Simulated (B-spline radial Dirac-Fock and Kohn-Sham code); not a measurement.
## Neutral moscovium: differential elastic cross section for positrons at 405 eV

Calculated with a radial B-spline solver, using relativistic (Dirac) partial waves in the static field of the Dirac-Fock atom, without polarisation or absorption potentials.

The run's input, task.json:

```json
{"items": [{
  "Z": 115,
  "q": 0,
  "cfg": [[1, 0, 2], [2, 0, 2], [2, 1, 6], [3, 0, 2], [3, 1, 6], [3, 2, 10], [4, 0, 2], [4, 1, 6], [4, 2, 10], [4, 3, 14], [5, 0, 2], [5, 1, 6], [5, 2, 10], [5, 3, 14], [6, 0, 2], [6, 1, 6], [6, 2, 10], [7, 0, 2], [7, 1, 3]],
  "A": 290,
  "rrms": 6.1036,
  "do": "elastic",
  "energies": [[405.0, 1]],
  "theta": [5, 10, 15, 20, 25, 30, 35, 40, 45, 50, 55, 60, 65, 70, 75, 80, 85, 90, 95, 100, 105, 110, 115, 120, 125, 130, 135, 140, 145, 150, 155, 160, 165, 170, 175]
}]}
```

Run with: `python xray2_run.py task.json out`

| θ (°) | dσ/dΩ (a₀²/sr) |
| --- | --- |
| 5 | 106 |
| 10 | 38.5 |
| 15 | 13.6 |
| 20 | 5.93 |
| 25 | 3.25 |
| 30 | 2.09 |
| 35 | 1.45 |
| 40 | 1.06 |
| 45 | 0.799 |
| 50 | 0.621 |
| 55 | 0.495 |
| 60 | 0.403 |
| 65 | 0.335 |
| 70 | 0.283 |
| 75 | 0.242 |
| 80 | 0.210 |
| 85 | 0.184 |
| 90 | 0.163 |
| 95 | 0.146 |
| 100 | 0.132 |
| 105 | 0.120 |
| 110 | 0.110 |
| 115 | 0.102 |
| 120 | 0.0950 |
| 125 | 0.0891 |
| 130 | 0.0841 |
| 135 | 0.0798 |
| 140 | 0.0763 |
| 145 | 0.0733 |
| 150 | 0.0708 |
| 155 | 0.0688 |
| 160 | 0.0672 |
| 165 | 0.0660 |
| 170 | 0.0651 |
| 175 | 0.0646 |

The total elastic cross section is 17.0 a₀², the first transport cross section 2.32 a₀² and the second, weighted with (3/2) sin²θ, 4.05 a₀². The mean deflection is ⟨1 − cos θ⟩ = 0.137, and 3.7 % of the collisions scatter beyond 90°.
